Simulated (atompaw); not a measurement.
# astatine (At): PAW (atompaw) pseudisation with PBEsol, scalar-relativistic reference atom.

```json
{
  "Element": "astatine",
  "Generator": "atompaw 4.2.0.5",
  "Type": "PAW",
  "Functional": "PBEsol",
  "Relativity": "scalar-relativistic",
  "Frozen core": "[Xe] 4f14 5d10",
  "Valence charge": "7",
  "Reference configuration": "6s1 6p6",
  "Partial waves": "6s (bound): rc 2.00 bohr; 6s channel at -1.05 Ry: rc 2.00 bohr; 6p (bound): rc 2.00 bohr; 6p channel at -0.1 Ry: rc 2.00 bohr",
  "Local potential": "bessel scheme, radius 1.70 bohr",
  "Core correction": "smooth core density matched at 1.40 bohr",
  "Augmentation charge": "sinc compensation charge, radius 1.60 bohr; PAW radius 2.00 bohr; waves and projectors: custom polynom vanderbiltortho"
}
```

All-electron outer shells of the reference configuration (PBEsol, scalar-relativistic, ld1.x):

| shell | level (eV) | outermost node (bohr) | outermost maximum (bohr) |
| --- | --- | --- | --- |
| 5p | -118.44 | 0.46 | 0.81 |
| 5d | -41.14 | 0.49 | 0.97 |
| 6s | -20.38 | 0.93 | 1.70 |
| 6p | -7.31 | 1.07 | 2.16 |

Results:

- Cutoffs needed: 15 Ry and 35 Ry (the cutoffs (Ry, on a coarse ladder) from which the occupation-weighted sum of valence levels, in a spherical-Bessel basis at the reference potential, stays within 10 and 1 mRy of its value at 400 Ry)
- Ghost test: ghost states, extra bound levels that the all-electron valence spectrum of the same l lacks: p at -26.5 eV, d at -3.8 eV; a true bound ghost makes a file unfit for plane-wave use (spherical-Bessel basis up to 400 Ry, 20 bohr box)
- Lowest eigenvalue of the overlap operator: 0.13 (s channel)
- Overlap eigenvalues printed by atompaw (projector basis): 0.187, 1.39, 942, 7.62e+03
- Share of each valence orbital outside the PAW sphere: 6s 41 %, 6p 71 %

Generation and tests took about 20 s on one core of a shared server CPU.
